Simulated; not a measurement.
# What each rung costs, and what it gives

Saddle point of CH6AlClO, closed shell (CH₄AlClO ([CH3][Al]([OH])[Cl]) + H₂ → CH₅AlO ([CH3][AlH][OH]) + HCl; bonds formed: Al1–H6, Cl2–H5; bonds broken: Al1–Cl2, H5–H6), PBE0-D4/def2-TZVP structure:

Al1  (-0.369, -0.144, 0.254)
Cl2  (1.874, -0.503, 1.543)
C3  (0.155, 0.575, -1.464)
O4  (-1.404, 0.717, 1.284)
H5  (0.958, -1.451, 1.166)
H6  (-0.261, -1.764, 0.535)
H7  (1.000, 0.028, -1.890)
H8  (0.440, 1.626, -1.373)
H9  (-0.672, 0.521, -2.179)
H10  (-1.722, 0.397, 2.125)
(Å)

Barriers are electronic and count from the start structure reached by relaxing down the imaginary mode.

Computed with an electronic-structure code (basis: as named in each row); correlated methods freeze the cores. B3LYP uses VWN-RPA correlation. Extrapolation: Hartree–Fock as exp(−7.88 √X), correlation as X^−2.97.

Times are rough, for one single point on 4 threads of a shared host (Arm Neoverse V1).

The estimate by CCSD(T) at an estimated basis limit (MP2 extrapolated from triple and quadruple zeta, plus CCSD(T) − MP2 in triple zeta) is 160.4 kJ/mol.

```tsv
method	basis	time (s)	barrier (kJ/mol)	method less estimate
HF	STO-3G	under 1	281.4	121.0
PBE-D4	STO-3G	under 1	204.6	44.2
SPW92	def2-SVP	under 1	108.1	-52.3
PBE-D4	def2-SVP	under 1	125.8	-34.6
B3LYP-D4	6-31G	under 1	169.6	9.2
PBE0-D4	def2-SVP	1	136.4	-24.0
SPW92	def2-TZVPP	1	113.5	-46.8
PBE-D4	def2-TZVPP	2	133.1	-27.3
BLYP-D4	def2-TZVPP	2	143.6	-16.8
B3LYP-D4	def2-TZVPP	2	150.2	-10.1
BHLYP-D4	def2-TZVPP	2	161.6	1.2
CCSD(T)	def2-SVP	2	148.7	-11.6
PBE0-D4	def2-TZVPP	3	143.0	-17.4
CAM-B3LYP-D4	def2-TZVPP	3	152.0	-8.4
wB97M-V	def2-SVP	4	144.3	-16.1
r2SCAN-D4	def2-TZVPP	4	145.6	-14.8
r2SCAN0-D4	def2-TZVPP	4	151.7	-8.7
PBE-QIDH	def2-TZVPP	4	154.1	-6.3
B2PLYP	def2-TZVPP	4	155.7	-4.7
RPA on PBE	def2-TZVPP	4	151.6	-8.8
wB97X-V	def2-TZVPP	7	155.0	-5.3
wB97M-V	def2-TZVPP	8	155.3	-5.1
B97M-V	def2-TZVPP	9	143.2	-17.2
MP2	def2-QZVPP	15	163.4	3.0
CCSD(T)	def2-TZVPP	78	156.3	-4.1
```

All methods are single points on the PBE0-D4 structures.

No T1 diagnostic of these runs exceeds 0.011.

Labels in which every atom is bracketed show which atoms are joined, not bond orders.
